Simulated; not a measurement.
Coulomb parameter of the 4d shell of the technetium ion Tc2+ in the model configuration [Kr] 4d3.5 5p1.5, as a second difference U = [E(n + 1) + E(n - 1) - 2 E(n)] / (1)^2 with all orbitals relaxed. "Bare": the charge of the atom changes with n. "Screened": the 5p shell takes up the change at fixed total charge, which measures U(4d,4d) + U(5p,5p) - 2 U(4d,5p). Method: scalar-relativistic Kohn-Sham, SCAN, spin-unpolarised, spherical densities, finite nucleus; meta-GGA in the generalised Kohn-Sham scheme; Fermi nuclear charge, rms radius 4.4112 fm; computed with a radial shooting solver on a logarithmic mesh with Libxc functionals. Estimate both.

Answer. U(bare) = 12.330 eV, U(screened by 5p) = 2.406 eV, against the Slater integral F0(4d,4d) = 16.289 eV with frozen orbitals.

Cost: 5 timed runs behind this took 0.14 s of wall time each, on one thread (processor not recorded).
